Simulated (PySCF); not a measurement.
Ionisation energy of Ra⁶⁰⁺ by level of theory

Ra⁶⁰⁺ [Ar] 3d10 → Ra⁶¹⁺ [Ar] 3d9 [3d3/2^4 3d5/2^5, M_J = 5/2], as a difference of total energies. All numbers are calculated (PySCF 2.14, the two-component X2C-1e Hamiltonian, in an uncontracted even-tempered set (15 s from 19 bohr⁻², ratio 2.8; 13 p from 24 bohr⁻², ratio 2.8; 8 d from 24 bohr⁻², ratio 2.8; 3 f from 89 bohr⁻², ratio 3)). Correlated levels: [Ne] frozen; the 72 highest virtual spinors dropped. "Screened" scales the spin-orbit matrix elements by Boettger's factors to mimic the two-electron term; Breit and QED terms are absent.

| method | ionisation energy (eV) |
| --- | --- |
| GHF (spin-free) | 6630.5 |
| GMP2 (spin-free) | 6631.9 |
| GHF (screened spin-orbit) | 6567.4 |
| GMP2 (screened spin-orbit) | 6568.8 |

Breit and QED terms and the two-electron picture change are absent.

The spin-free rows lack the spin-orbit shift.

For comparison: 6565 ± 10 eV (theoretical estimate listed by NIST; NIST Atomic Spectra Database, ionization energies).
